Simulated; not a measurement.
Consider the substitution at a C–Si bond: `BN([SiH2]C)[Si](C)(C)C` + `CSCO` → `COCSC` + `BN([SiH2]C)[SiH](C)C`.

Isolated molecules relaxed with PBE0-D4/def2-TZVP; ΔE leaves out vibrations. CCSD(T)/CBS adds triple-zeta CCSD(T) − MP2 to the extrapolated MP2 energy (def2 sets, frozen cores). DFT in def2-TZVPP. B3LYP here is the variant with VWN-RPA as its local correlation; programs differ in this. Each species was taken in one conformer, which may not be the lowest.

`BN([SiH2]C)[Si](C)(C)C`:

Z-matrix (Å, degrees):
```
Si
N 1 1.757
C 1 1.862 2 111.4
H 1 1.485 2 109.3 3 -122.5
H 1 1.491 2 107.7 3 120.2
B 2 1.405 1 115.6 3 76.7
Si 2 1.769 1 120.6 3 -101.6
H 3 1.093 1 110.4 2 -60.4
H 3 1.093 1 110.8 2 59.5
H 3 1.093 1 110.8 2 179.7
H 6 1.198 2 121.5 1 -178.4
H 6 1.205 2 119.3 1 1.4
C 7 1.864 2 110.5 1 169.9
C 7 1.872 2 107.9 1 50.1
C 7 1.868 2 108.7 1 -69.3
H 13 1.092 7 112.0 2 63.2
H 13 1.092 7 111.8 2 -58.0
H 13 1.094 7 109.0 2 -177.4
H 14 1.093 7 111.9 2 -60.0
H 14 1.094 7 110.4 2 -179.7
H 14 1.093 7 111.0 2 60.9
H 15 1.093 7 111.5 2 58.7
H 15 1.094 7 110.8 2 178.8
H 15 1.093 7 110.7 2 -61.5
```

`CSCO`:

Cartesian coordinates in Å:
```
C 1.467 -0.264 0.389
S -0.157 -0.844 0.901
C -1.154 -0.155 -0.433
O -1.193 1.243 -0.469
H 2.164 -0.503 1.193
H 1.791 -0.766 -0.524
H 1.455 0.815 0.237
H -2.147 -0.600 -0.299
H -0.755 -0.479 -1.395
H -1.471 1.552 0.399
```

`COCSC`:

Cartesian coordinates in Å:
```
C 0.887 1.522 0.903
O 0.804 0.862 -0.336
C 0.924 -0.522 -0.242
S -0.477 -1.373 0.522
C -1.729 -1.025 -0.722
H 1.855 1.333 1.386
H 0.087 1.202 1.580
H 0.790 2.589 0.705
H 1.049 -0.892 -1.261
H 1.798 -0.814 0.356
H -2.673 -1.425 -0.352
H -1.831 0.050 -0.870
H -1.485 -1.509 -1.669
```

`BN([SiH2]C)[SiH](C)C`:

```xyz
21

B    -0.789   -0.663    2.068
N    -0.202   -0.405    0.817
Si    1.431    0.242    0.827
C     1.446    2.042    1.303
Si   -1.069   -0.676   -0.692
C    -0.303   -2.096   -1.628
C    -1.036    0.885   -1.718
H    -0.154   -0.460    3.071
H    -1.911   -1.079    2.144
H     2.269   -0.554    1.760
H     1.981    0.082   -0.549
H     1.029    2.176    2.304
H     2.466    2.435    1.303
H     0.851    2.633    0.602
H    -2.470   -1.008   -0.324
H     0.737   -1.884   -1.889
H    -0.325   -3.011   -1.031
H    -0.851   -2.285   -2.556
H    -1.489    1.719   -1.178
H    -1.596    0.741   -2.646
H    -0.014    1.165   -1.989
```

(1) Is it downhill or uphill in electronic energy at CCSD(T)/CBS, and by how much? (Best estimate.)

(2) What do these levels give: PBE0-D4, B3LYP-D4, r2SCAN0-D4, B2PLYP, CCSD/def2-SVP, HF/CBS(def2)? (An estimate is asked.)

Largest T1 diagnostic among the species: 0.011.

Results:

(1) Computed: Uphill: ΔE = +21.2 kcal/mol.

(2) The calculation gave: PBE0-D4 20.9, B3LYP-D4 19.5, r2SCAN0-D4 21.3, B2PLYP 19.3, CCSD/def2-SVP 16.1, HF/CBS(def2) 16.7 kcal/mol.

Leaving LDA and LC-ωPBE aside and taking each functional with its dispersion term where it has one, the values, not all of them listed here, spread over 2.3 kcal/mol, from BLYP-D4 to r2SCAN0-D4. At CCSD(T), def2-SVP lies −5.1 kcal/mol from the extrapolated value and def2-TZVPP −0.9 kcal/mol.

Wall times of runs on species here (10 to 24 atoms): BLYP-D4/def2-TZVPP single point (4 runs), 2 to 11 s each on 2 to 5 threads, plus one NVIDIA H100 GPU for 2 of the runs; LC-wPBE/def2-TZVPP single point (4 runs), 2.7 to 9.5 s each on 2 to 5 threads, plus one NVIDIA H100 GPU for 2 of the runs; r2SCAN0-D4/def2-TZVPP single point (4 runs), 5.5 to 11 s each on 2 to 5 threads, plus one NVIDIA H100 GPU for 2 of the runs; B3LYP-D4/def2-TZVPP single point (4 runs), 4.7 to 11 s each on 2 to 5 threads, plus one NVIDIA H100 GPU for 2 of the runs; PBE0-D4/def2-TZVP relaxation (4 runs), 26 to 52 s each on 2 to 5 threads, plus one NVIDIA H100 GPU for 2 of the runs; PBE0-D4/def2-TZVP vibrational analysis (2 runs), 2 to 3.2 min each on 2 to 4 threads. They ran on various AMD EPYC and Arm Neoverse processors. The hosts and some GPUs were shared, and the program was a development build.
